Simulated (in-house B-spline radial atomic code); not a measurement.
A calculation on U VI (U5+): its settings, and results tabulated from the run. Level of theory: scalar-relativistic (X2C) BHandHLYP, spin-polarised, spherical fractional occupations, Fermi nucleus of rms radius 5.8571 fm; calculated with an all-electron radial atomic-structure program (B-spline basis).

Command:
```bash
python run_scf.py task.json out
```
Settings (nuclear radius in fm, mass in u):
```
Z                92
configuration    [Rn] 5f1
hamiltonian      x2c
method           bhandhlyp
spin_polarised   True
nucleus          fermi
rms_radius       5.8571
atomic_mass      238.05079
speed_of_light   137.035999084
```

Output (hartree, bohr):
```
 radial grid: 70 intervals, B-splines of order 8, outer radius 33.6842 bohr

 iter        energy (Eh)    residual
    1      -27974.876672    1.37e+00
    2      -27981.684427    2.37e-01
    3      -27982.927968    7.14e-02
    4      -27983.029464    2.49e-02
    5      -27983.040349    8.35e-03
    6      -27983.041803    1.42e-03
    7      -27983.041846    4.74e-04
    8      -27983.041849    2.33e-05
    9      -27983.041849    1.34e-06
   10      -27983.041849    1.61e-07

 total energy                    -27983.04185
 kinetic                           34266.5753
 electron-nucleus                 -72061.2734
 Hartree                           10294.7139
 exact exchange                     -237.9464
 exchange-correlation               -245.1113

 orbital      occ     eigenvalue          <r>       <r^2>       <1/r>       r_max
 1s up      1.000     -4259.9723    0.0127118 0.000233575     141.628    0.007051
 1s down    1.000     -4259.9723    0.0127118 0.000233575     141.628    0.007051
 2s up      1.000      -801.2979    0.0562843  0.00382783     33.8892     0.04807
 2s down    1.000      -801.2979    0.0562842  0.00382783     33.8893     0.04807
 2p up      3.000      -671.8007    0.0525561  0.00340374     24.7729     0.04039
 2p down    3.000      -671.8007     0.052556  0.00340373     24.7729     0.04039
 3s up      1.000      -205.5177     0.147089   0.0249245      11.957      0.1368
 3s down    1.000      -205.5123     0.147087   0.0249239     11.9572      0.1368
 3p up      3.000      -169.1545     0.150799   0.0265131     9.58458      0.1388
 3p down    3.000      -169.1486     0.150796   0.0265124     9.58474      0.1388
 3d up      5.000      -135.1056     0.138296   0.0223693     8.66152      0.1139
 3d down    5.000      -135.0998     0.138292   0.0223681     8.66172      0.1139
 4s up      1.000       -54.7955     0.320007    0.115715     5.00992       0.305
 4s down    1.000       -54.7921     0.320014    0.115719     5.00967       0.305
 4p up      3.000       -42.7468     0.342864    0.133655     4.18475      0.3243
 4p down    3.000       -42.7438     0.342866    0.133655     4.18459      0.3243
 4d up      5.000       -29.8415     0.357443    0.147099     3.71627      0.3288
 4d down    5.000       -29.8381     0.357434    0.147085      3.7162      0.3288
 5s up      1.000       -14.0778     0.669077    0.500038     2.17549      0.6352
 5s down    1.000       -14.0592     0.668617    0.499339     2.17748       0.635
 5p up      3.000       -10.2677     0.747396     0.62634     1.83042      0.7012
 5p down    3.000       -10.2419     0.746705    0.625169     1.83253      0.7008
 4f up      7.000       -16.4539      0.35441     0.14697     3.35251      0.2859
 4f down    7.000       -16.4463     0.354439    0.146984     3.35214       0.286
 5d up      5.000        -5.9636     0.876686    0.870883     1.50802      0.7948
 5d down    5.000        -5.9249      0.87558    0.868705      1.5103      0.7941
 6s up      1.000        -3.8545      1.42907     2.27075    0.942927       1.334
 6s down    1.000        -3.8286      1.43163     2.27888    0.940405       1.335
 6p up      3.000        -2.7826       1.6727     3.11613    0.777759       1.545
 6p down    3.000        -2.7621      1.67777      3.1348    0.774403       1.548
 5f up      1.000        -1.8862      1.29157     1.96729     1.00342       1.034
```


Caution: exact exchange at fractional occupations of open shells leaves self-interaction of up to several eV.

One-electron X2C: radii and densities carry no picture-change correction, so inner-shell <1/r> comes out high (for 1s by about 2 % at Z = 33, 5 % at 54, 10 % at 75, 30 % at 118) and <r> low.

Time and hardware: the calculation behind this took 0.44 s on one thread (processor not recorded).
